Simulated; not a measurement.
Values are calculated unless marked as measured or tabulated.
Charge is removed step by step from the 6d down level of neutral roentgenium, starting from [Rn] 5f14 6d(up 5, down 5) 7s1. Level of theory: scalar-relativistic Kohn-Sham, PBEsol, spin-polarised, spherical densities, finite nucleus; open shells are filled with parallel spins first (spin-orbit coupling, left out, can overturn this in heavy ions); Fermi nuclear charge, rms radius 6.05 fm (estimated from 0.836 A^(1/3) + 0.57 fm) (a radial shooting solver on a logarithmic mesh with Libxc functionals).

removed (e)  E - E(0) (eV)  eigenvalue (eV)  E minus straight line (eV)
0                    0.000           -6.186                       0.000
0.125                0.842           -7.295                      -0.509
0.25                 1.825           -8.428                      -0.879
0.375                2.951           -9.584                      -1.105
0.5                  4.222          -10.761                      -1.186
0.625                5.642          -11.959                      -1.118
0.75                 7.212          -13.177                      -0.900
0.875                8.936          -14.413                      -0.528
1                   10.816          -15.668                       0.000

Removing the whole electron costs 10.816 eV by Delta-SCF, against 6.186 eV from minus the eigenvalue at the starting occupation. Slater's transition state (half an electron removed) gives 10.761 eV. Integrating minus the eigenvalue over the occupation (Janak's theorem) gives 10.816 eV. In this scalar-relativistic scheme the density is built from large components alone, so the theorem holds only approximately. The mean slope of the eigenvalue, de/dn, is 9.48 eV per electron.

Cost: 9 timed runs behind this needed 0.38 to 0.68 s of wall time each (median 0.52 s), on one thread (processor not recorded).
